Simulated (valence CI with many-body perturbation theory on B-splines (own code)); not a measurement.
**E1 line list for Bk15+**

Calculated by configuration interaction combined with many-body perturbation theory (CI+MBPT): four valence electrons over a frozen Dirac-Fock core [Xe] 4f14 5d10, radial functions for each j: 8 s, 8 p, 9 d, 9 f, 6 g, 3 h, 2 i, with the one-electron correlation potential Σ1 (screened to all orders), the two-electron term Σ2, the three-electron term Σ3, Breit, model QED; selected single and double excitations, second order for the rest (own B-spline code, finite nucleus).

No measured spectrum was set against this ion. As an estimate, terms of the open shell hold to a few per cent of their energy, and close levels can change places; configurations with another count of f electrons can be misplaced by thousands of cm⁻¹. Core correlation moves these levels by up to 31000 cm⁻¹, and in measured spectra 5 to 20 % of such shifts remained as error; rates that hang on mixing are uncertain with them.

Lines 101 to 150 of 226 in falling wavelength, among levels below 315470 cm⁻¹, chosen from the strongest by gf and those to the six lowest levels. Wavelengths and rates use the calculated energies, so an error of 2000 cm⁻¹ moves a line at 453.4 Å by 0.91 % and its rate by three times that or more. Electric multipoles are in the length gauge, E1 and E2 with the static RPA response of the core. Weak lines are less certain than strong ones. Lines between different terms over intervals too small for the method are left out, as are lines whose strength nearly cancels. Where a level lies close to another of its J and parity, the split of strength between their lines is uncertain. The highest levels of a list are the least certain.

Levels are named by their leading jj configuration (3d3/2^4 stands for four electrons in 3d with j = 3/2), which in mixed levels can hold well under half, so a name can repeat and another be missing. Letters in brackets count levels of one name in rising energy.

| λ vac (Å) | Upper | Lower | A (s⁻¹) | S (a.u.) |
| --- | --- | --- | --- | --- |
| 453.4 | (5f7/2 6s 6p1/2^2) J=4 | (5f7/2 6s^2 6p1/2) J=3 | 1.71e+09 | 7.07e-01 |
| 452.7 | (5f5/2 6s 6p1/2^2) J=2 | (5f5/2 6s^2 6p1/2) J=3 | 2.44e+09 | 5.60e-01 |
| 452.3 | (5f5/2 5f7/2 6s 6p1/2) J=4 [d] | (5f5/2 5f7/2 6s^2) J=5 | 3.24e+08 | 1.33e-01 |
| 452.2 | (5f5/2 5f7/2 6s 6p1/2) J=2 [b] | (5f5/2 5f7/2 6s^2) J=3 | 1.16e+09 | 2.65e-01 |
| 451.6 | (5f5/2 5f7/2 6s 6p1/2) J=4 [f] | (5f5/2 5f7/2 6s^2) J=3 | 2.92e+08 | 1.19e-01 |
| 451.4 | (5f7/2^2 6s 6p1/2) J=4 | (5f5/2 5f7/2 6s^2) J=4 | 7.83e+08 | 3.20e-01 |
| 450.2 | (5f5/2 5f7/2 6s 6p1/2) J=3 [c] | (5f5/2 5f7/2 6s^2) J=4 | 1.24e+09 | 3.91e-01 |
| 450.0 | (5f5/2^2 5f7/2 6s) J=5 | (5f5/2 5f7/2 6s^2) J=4 | 7.77e+07 | 3.84e-02 |
| 448.4 | (5f7/2^2 6s 6p1/2) J=4 | (5f5/2 5f7/2 6s^2) J=3 | 9.26e+07 | 3.71e-02 |
| 447.4 | (5f5/2 5f7/2 6s 6p1/2) J=2 [c] | (5f5/2 5f7/2 6s^2) J=3 | 7.46e+07 | 1.65e-02 |
| 447.2 | (5f5/2 5f7/2 6s 6p1/2) J=3 [c] | (5f5/2 5f7/2 6s^2) J=3 | 8.04e+07 | 2.48e-02 |
| 446.8 | (5f5/2 5f7/2 6s 6p1/2) J=4 [e] | (5f5/2 5f7/2 6s^2) J=5 | 1.91e+08 | 7.55e-02 |
| 446.2 | (5f5/2 5f7/2 6s 6p1/2) J=5 [d] | (5f7/2^2 6s^2) J=6 | 1.82e+09 | 8.76e-01 |
| 443.3 | (5f5/2^2 6s 6p1/2) J=3 [b] | (5f5/2^2 6s^2) J=4 | 1.08e+07 | 3.25e-03 |
| 442.6 | (5f5/2 6s 6p1/2^2) J=3 | (5f5/2 6s^2 6p1/2) J=3 | 1.75e+09 | 5.25e-01 |
| 442.5 | (5f5/2 5f7/2 6s 6p1/2) J=6 [d] | (5f7/2^2 6s^2) J=6 | 1.19e+09 | 6.64e-01 |
| 442.0 | (5f5/2^2 5f7/2 6s) J=6 | (5f7/2^2 6s^2) J=6 | 6.03e+08 | 3.34e-01 |
| 441.3 | (5f5/2^2 6s 6p1/2) J=3 [a] | (5f7/2 6s^2 6p1/2) J=4 | 1.49e+09 | 4.41e-01 |
| 439.3 | (5f5/2 5f7/2 6s 6p1/2) J=4 [f] | (5f5/2 5f7/2 6s^2) J=5 | 1.10e+09 | 4.13e-01 |
| 439.0 | (5f5/2^2 6s 6p1/2) J=3 [a] | (5f7/2 6s^2 6p1/2) J=3 | 4.36e+08 | 1.27e-01 |
| 438.4 | (5f5/2 5f7/2 6s 6p1/2) J=3 [d] | (5f5/2 5f7/2 6s^2) J=4 | 5.26e+08 | 1.53e-01 |
| 438.0 | (5f5/2 5f7/2 6s 6p1/2) J=6 [c] | (5f5/2 5f7/2 6s^2) J=5 | 4.09e+07 | 2.21e-02 |
| 436.9 | (5f5/2 5f7/2 6s 6p1/2) J=3 [a] | (5f7/2 6s^2 6p1/2) J=4 | 4.91e+07 | 1.42e-02 |
| 436.5 | (5f5/2 5f7/2 6s 6p1/2) J=5 [d] | (5f5/2 5f7/2 6s^2) J=4 | 3.46e+07 | 1.56e-02 |
| 436.3 | (5f7/2^2 6s 6p1/2) J=4 | (5f5/2 5f7/2 6s^2) J=5 | 9.88e+07 | 3.64e-02 |
| 436.2 | (5f5/2 5f7/2 6s 6p1/2) J=3 [b] | (5f5/2^2 6s^2) J=2 | 4.40e+08 | 1.26e-01 |
| 435.6 | (5f5/2 5f7/2 6s 6p1/2) J=3 [d] | (5f5/2 5f7/2 6s^2) J=3 | 1.58e+08 | 4.51e-02 |
| 435.2 | (5f5/2^2 6s 6p1/2) J=4 | (5f5/2 6s^2 6p1/2) J=3 | 9.29e+06 | 3.40e-03 |
| 435.0 | (5f5/2^2 5f7/2 6s) J=5 | (5f5/2 5f7/2 6s^2) J=5 | 2.09e+07 | 9.35e-03 |
| 434.7 | (5f5/2 5f7/2 6s 6p1/2) J=3 [a] | (5f7/2 6s^2 6p1/2) J=3 | 1.53e+07 | 4.35e-03 |
| 432.9 | (5f7/2^2 6s 6p1/2) J=2 | (5f5/2 5f7/2 6s^2) J=3 | 5.46e+08 | 1.09e-01 |
| 432.5 | (5f5/2 5f7/2 6s 6p1/2) J=4 [a] | (5f7/2 6s^2 6p1/2) J=4 | 9.76e+07 | 3.51e-02 |
| 431.3 | (5f7/2 6s 6p1/2^2) J=3 | (5f7/2 6s^2 6p1/2) J=4 | 1.26e+09 | 3.49e-01 |
| 431.1 | (5f5/2 5f7/2 6s 6p1/2) J=5 [a] | (5f7/2 6s^2 6p1/2) J=4 | 6.40e+07 | 2.78e-02 |
| 430.6 | (5f5/2 5f7/2 6s 6p1/2) J=5 [b] | (5f5/2^2 6s^2) J=4 | 1.07e+05 | 4.65e-05 |
| 430.2 | (5f5/2 5f7/2 6s 6p1/2) J=4 [a] | (5f7/2 6s^2 6p1/2) J=3 | 3.18e+06 | 1.12e-03 |
| 430.2 | (5f7/2^2 6s 6p1/2) J=5 | (5f5/2 5f7/2 6s^2) J=4 | 1.42e+08 | 6.14e-02 |
| 429.1 | (5f7/2 6s 6p1/2^2) J=3 | (5f7/2 6s^2 6p1/2) J=3 | 6.22e+08 | 1.70e-01 |
| 428.8 | (5f5/2 5f7/2 6s 6p1/2) J=4 [c] | (5f5/2^2 6s^2) J=4 | 1.00e+08 | 3.51e-02 |
| 428.5 | (5f5/2 5f7/2 6s 6p1/2) J=2 [b] | (5f5/2^2 6s^2) J=2 | 1.29e+08 | 2.50e-02 |
| 427.2 | (5f5/2 5f7/2 6s 6p1/2) J=4 [b] | (5f7/2 6s^2 6p1/2) J=4 | 4.41e+07 | 1.53e-02 |
| 425.9 | (5f5/2^2 6s 6p1/2) J=2 [a] | (5f5/2 6s^2 6p1/2) J=2 | 9.96e+07 | 1.90e-02 |
| 425.0 | (5f5/2 5f7/2 6s 6p1/2) J=4 [b] | (5f7/2 6s^2 6p1/2) J=3 | 2.85e+08 | 9.71e-02 |
| 424.9 | (5f5/2 5f7/2 6s 6p1/2) J=5 [c] | (5f5/2^2 6s^2) J=4 | 4.55e+08 | 1.89e-01 |
| 424.7 | (5f5/2^2 6s 6p1/2) J=2 [b] | (5f7/2 6s^2 6p1/2) J=3 | 1.13e+07 | 2.14e-03 |
| 422.7 | (5f5/2 5f7/2 6s 6p1/2) J=4 [d] | (5f5/2^2 6s^2) J=4 | 1.91e+08 | 6.41e-02 |
| 422.4 | (5f5/2 5f7/2 6s 6p1/2) J=5 [d] | (5f5/2 5f7/2 6s^2) J=5 | 1.40e+08 | 5.73e-02 |
| 419.0 | (5f5/2 5f7/2 6s 6p1/2) J=6 [d] | (5f5/2 5f7/2 6s^2) J=5 | 2.06e+08 | 9.71e-02 |
| 419.0 | (5f5/2 5f7/2 6s 6p1/2) J=3 [b] | (5f5/2^2 6s^2) J=4 | 3.47e+07 | 8.81e-03 |
| 417.9 | (5f5/2 5f7/2 6s 6p1/2) J=4 [e] | (5f5/2^2 6s^2) J=4 | 7.32e+07 | 2.37e-02 |

Cost: the run behind this took 15 min on one thread of Arm Neoverse N1. The host was shared with other jobs, which can slow a run.
